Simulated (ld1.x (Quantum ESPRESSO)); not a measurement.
# How hard is this Sc (Z = 21) RRKJ potential?

Sc (Z = 21), norm-conserving RRKJ (Kleinman–Bylander form), made with ld1.x (Quantum ESPRESSO) 7.5 (BP86, scalar-relativistic). Core [Ne], reference 3s2 3p6 3d1 4s1.5 4p0 (charge +0.5). Waves: 3s (bound): rc 0.95 bohr; 3p (bound): rc 1.80 bohr; 3d (bound): rc 2.10 bohr. Local part: the d channel. Core correction: Bessel-smoothed model core inside 0.85 bohr. rho0 = 0.005.

Occupied shells without a wave of their own: 4s. They enter only through the test configuration that unscreens the potential, and ld1.x also counts them in the model core charge.

The pseudo-atom Hamiltonian at the reference potential is diagonalised in spherical Bessel functions j_l(qr) that vanish at 20 bohr, with q² up to the cutoff. All-electron valence levels (Ry): 3s -4.2949, 4s -0.5167, 3p -2.7216, 4p -0.2874, 3d -0.4831.

How do the lowest levels (Ry) of each channel move with the cutoff, and are there ghosts?

```csv
cutoff (Ry),s #1,s #2,s #3,p #1,p #2,p #3,d #1,f #1,Σ f·Δε (mRy)
8,-3.7731,-0.4743,-0.0950,-1.8574,-0.2221,-0.0390,-0.1261,0.0172,6630.6
21,-3.9029,-0.4810,-0.0965,-2.6765,-0.2738,-0.0504,-0.2778,0.0171,1294.5
45,-4.2386,-0.4969,-0.0991,-2.7216,-0.2794,-0.0516,-0.4796,0.0171,126.8
70,-4.2896,-0.5034,-0.1003,-2.7216,-0.2794,-0.0516,-0.4830,0.0171,11.7
120,-4.2918,-0.5037,-0.1003,-2.7216,-0.2794,-0.0516,-0.4831,0.0171,6.8
230,-4.2949,-0.5040,-0.1004,-2.7216,-0.2794,-0.0516,-0.4831,0.0171,0.1
400,-4.2950,-0.5040,-0.1004,-2.7216,-0.2794,-0.0516,-0.4831,0.0171,0.0
```

Result: no extra level below or beside the all-electron valence levels (s, p, d, f tested); 10 mRy is reached at 100 Ry and 1 mRy at 180 Ry.

ld1.x takes every shell without a wave as core, so the model core holds the 4s electrons as well and exchange and correlation see them twice. This cancels in the reference configuration, but the file is broken for other ones, and its errors say nothing about a proper core correction.

The calculation behind this took 1.6 s of wall time on one thread (processor not recorded).
